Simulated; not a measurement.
Reaction (ligand exchange at a B–O bond): `COBBr` + CH₃NH₂ → `CNBBr` + CH₃OH

Program: an electronic-structure code. Geometries: PBE0-D4/def2-TZVP. ΔE: electronic, gas phase. CBS: MP2 limit from def2 TZ/QZ plus the TZ coupled-cluster correction, frozen cores. This one scheme is used for every species. Functionals use def2-TZVPP. B3LYP here is the variant with VWN-RPA as its local correlation; programs differ in this. HSE06 is defined as in plane-wave codes. For Br outer-core shells are correlated without core-valence functions, which leaves a few kJ/mol of doubt a bond. Scalar relativity is left out up to krypton. Each species was taken in one conformer, which may not be the lowest.

```
           level  ΔE (eV)
          B97M-V     0.01
        HSE06-D4    -0.08
            BLYP    -0.01
           B3LYP    -0.02
         r2SCANh    -0.05
   CCSD/def2-SVP    -0.02
CCSD(T)/def2-SVP    -0.02
 CCSD/def2-TZVPP    -0.04
```

(1) What does CCSD(T)/CBS give? (Best estimate.)

Largest T1 diagnostic among the species: 0.011.

Results:

(1) The program gave: -0.06 eV. The listed levels differ from it by 0.07, -0.02, 0.05, 0.04, 0.01, 0.04, 0.04, 0.02 eV.

Leaving LDA and LC-ωPBE aside and taking each functional with its dispersion term where it has one, the values spread over 0.09 eV, from PBE0-D4 to B97M-V. LDA lies −0.04 eV from PBE without D4. At CCSD(T), def2-SVP lies +0.04 eV from the extrapolated value and def2-TZVPP +0.01 eV. In def2-TZVPP, CCSD(T) changes the Hartree–Fock value by −0.07 eV (the triples alone add −0.00 eV) and MP2 changes it by −0.08 eV.

CCSD(T)/CBS has its own doubt, a few kJ/mol and more with outer-core shells, so smaller differences from it don't rank the levels.

Wall times of runs on species here (6 to 9 atoms): PBE0-D4/def2-TZVPP single point (4 runs), 1.1 to 2.2 s each on 2 to 4 threads; LC-wPBE/def2-TZVPP single point, 1.9 s on 4 threads; PBE0-D4/def2-TZVP relaxation (4 runs), 4.4 to 21 s each on 2 to 4 threads; PBE0-D4/def2-TZVP vibrational analysis (4 runs), 25 to 95 s each on 2 to 4 threads. The processor was Arm Neoverse V2 (where recorded). Some hosts were shared, so the times are rough. The program was a development build.
